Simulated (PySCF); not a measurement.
# [Ra(H2O)2]2+: one run

[Ra(H2O)2]2+ (singlet). PySCF 2.14.0, RKS B3LYP, Ra CRENBL with ECP78, O def2-SVP, H def2-SVP; non-relativistic Hamiltonian with scalar-relativistic core potentials where named; density fitting; no spin-orbit coupling. Purpose: singlet excitations, Tamm-Dancoff B3LYP.

```python
mol = gto.M(atom='''
Ra     0.00000    -0.00000     0.00000
O     -0.00000     0.00000     2.74317
H      0.54208     0.54208     3.35965
H     -0.54208    -0.54208     3.35965
O      0.00000    -0.00000    -2.74317
H      0.54208    -0.54208    -3.35965
H     -0.54208     0.54208    -3.35965''',
    basis={'Ra': 'CRENBL', 'O': 'def2-SVP', 'H': 'def2-SVP'},
    ecp={'Ra': 'CRENBL'},
    charge=2, spin=0)
mf = dft.RKS(mol, xc='B3LYP')
mf.grids.atom_grid = (50, 194)
mf = mf.density_fit()  # fitting sets: Ra AutoAux, O def2-universal-JKFIT, H def2-universal-JKFIT
mf.conv_tol = 1e-08; mf.max_cycle = 55
mf.kernel(dm0)  # dm0: converged density of the relaxed state
td = mf.TDA(); td.nstates = 8; td.kernel()
```

Run from Python with OMP_NUM_THREADS=2; the lines above give its settings. Where DIIS fails, smearing, a level shift and second-order steps follow.
It took 11 s on 2 threads of Arm Neoverse V1, on a shared host, from an already converged density.

**Question.** Where do the frontier levels lie, over both spins?

**Answer.** HOMO -17.95 eV, LUMO -10.23 eV. 

**Question.** What are the Mulliken charges and spins?

**Answer.** 
| atom | charge (e) | spin (e) |
| --- | --- | --- |
| Ra1 | 1.691 | 0.000 |
| O2 | -0.356 | 0.000 |
| H3 | 0.255 | 0.000 |
| H4 | 0.255 | 0.000 |
| O5 | -0.356 | 0.000 |
| H6 | 0.255 | 0.000 |
| H7 | 0.255 | 0.000 |

**Question.** Which singlet excitations follow (Tamm-Dancoff, 8 states)?

**Answer.** 
| state | eV | oscillator strength |
| --- | --- | --- |
| 1 | 6.84 | 0.0099 |
| 2 | 6.84 | 0.0099 |
| 3 | 7.99 | 0.0011 |
| 4 | 7.99 | 0.0011 |
| 5 | 7.99 | 0.0006 |
| 6 | 7.99 | 0.0006 |
| 7 | 8.30 | 0.0000 |
| 8 | 8.30 | 0.0000 |
Functionals without range separation put charge-transfer states too low; the basis has no diffuse functions.

The geometry was relaxed with BP86 (Ra CRENBL with ECP78, O def2-SVP, H def2-SVP).
